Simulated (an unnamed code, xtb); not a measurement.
One start, two levels: C3H8Si (intended: SMILES C/C=C\[SiH3]), torsions set: H5-C1-C2-C3 = 120 deg, C2-C3-Si4-H10 = -60 deg.

```xyz
12

C      1.0879     1.1931    -0.0653
C     -0.3799     1.1286     0.2438
C     -1.0899    -0.0105     0.2364
Si    -0.3777    -1.6791    -0.1545
H      1.2555     1.8506    -0.9438
H      1.6424     1.6110     0.8011
H      1.4729     0.1791    -0.3029
H     -0.8920     2.0553     0.4860
H     -2.1485     0.0314     0.4718
H      0.1818    -1.6673    -1.5142
H     -1.4372    -2.6949    -0.0697
H      0.6844    -1.9975     0.8112
```
Charge 0, spin multiplicity 1.

With GFN2-xTB in xtb the first stationary point (minimum) lies 1.54 kcal/mol below the start; the intended bonds are there; point group Cs.

Task: What does PBE0/def2-TZVP, restricted as run in the unnamed code give from the same start?

Result: The same connectivity: the first stationary point (very flat minimum (lowest mode 8i cm⁻¹; its symmetry is not resolved)) lies 1.40 kcal/mol below the start; the intended bonds are there; point group Cs.
Distances (Å): C1–C2 1.489, C1–H5 1.095, C1–H6 1.095, C1–H7 1.092, C2–C3 1.334, C2–H8 1.090, C3–Si4 1.865, C3–H9 1.088, Si4–H10 1.489, Si4–H11 1.487, Si4–H12 1.489; angles (°): C2–C1–H5 110.7, C2–C1–H6 110.7, C2–C1–H7 112.5, H5–C1–H6 106.5, H5–C1–H7 108.1, H6–C1–H7 108.1, C1–C2–C3 126.2, C1–C2–H8 115.1, C3–C2–H8 118.8, C2–C3–Si4 125.7, C2–C3–H9 117.2, Si4–C3–H9 117.1, C3–Si4–H10 111.9, C3–Si4–H11 108.9 (the first ones only).  Bonds are judged by distance (1.2 times the sum of covalent radii, 1.32 for bridging hydrogen, 1.5 where pieces are held stiffly; atoms across a flat four-ring of two O, N, S or halogen bridges, and doubly bridged s-block atoms, are not joined).
